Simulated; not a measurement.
Ba I, 56 electrons, occupied as [Xe] 6s2 (the NIST ground configuration).

All-electron calculation, scalar-relativistic Kohn-Sham, LDA (Slater exchange, Perdew-Wang correlation), spin-polarised, spherical densities, finite nucleus; Fermi nuclear charge, rms radius 4.8378 fm. Program: a radial shooting solver on a logarithmic mesh with Libxc functionals.

Energy parts (hartree):
part                       energy
total                  -8128.9787
kinetic                 8578.6255
electron-nucleus      -19675.0131
Hartree                 3158.5790
exchange-correlation    -191.1700

Orbitals (lengths in bohr, moments of r in powers of bohr; r(max) is where P^2 peaks; r(90%) holds 90 % of the orbital's charge):
orbital,occ.,eigenvalue (hartree),<r>,r(max),r(90%),<1/r>
1s,2,-1367.702,0.02560,0.01644,0.0461,60.64
2s,2,-216.2228,0.1098,0.09297,0.170,13.95
2p,6,-194.0064,0.09622,0.07464,0.157,13.27
3s,2,-45.62386,0.2924,0.2667,0.429,5.035
3p,6,-38.49876,0.2903,0.2608,0.435,4.780
3d,10,-28.11682,0.2667,0.2150,0.418,4.533
4s,2,-8.93880,0.6743,0.6249,0.970,2.086
4p,6,-6.63768,0.7160,0.6536,1.04,1.921
4d,10,-3.29478,0.8010,0.6953,1.21,1.655
5s,2,-1.24220,1.635,1.466,2.36,0.8083
5p,6,-0.69110,1.921,1.668,2.82,0.6804
5d,0,-0.07842,3.527,2.513,5.73,0.3766
6s,2,-0.12301,4.721,4.057,6.93,0.2663
6p,0,-0.04703,6.360,5.393,9.43,0.1956
7s,0,-0.00363,14.90,11.47,23.5,0.08886

The highest occupied level is 6s at -3.347 eV. For comparison, the ionisation energy in NIST's Atomic Spectra Database is 5.212 eV (measured). In exact Kohn-Sham theory the highest level is minus the ionisation energy, but local and semilocal functionals leave it too shallow, through self-interaction and a potential that decays too fast; potentials with the right tail come closer. The density falls to 0.001 e/bohr^3 at r = 5.48 bohr.

The run behind this took 0.21 s of wall time on one thread (processor not recorded).
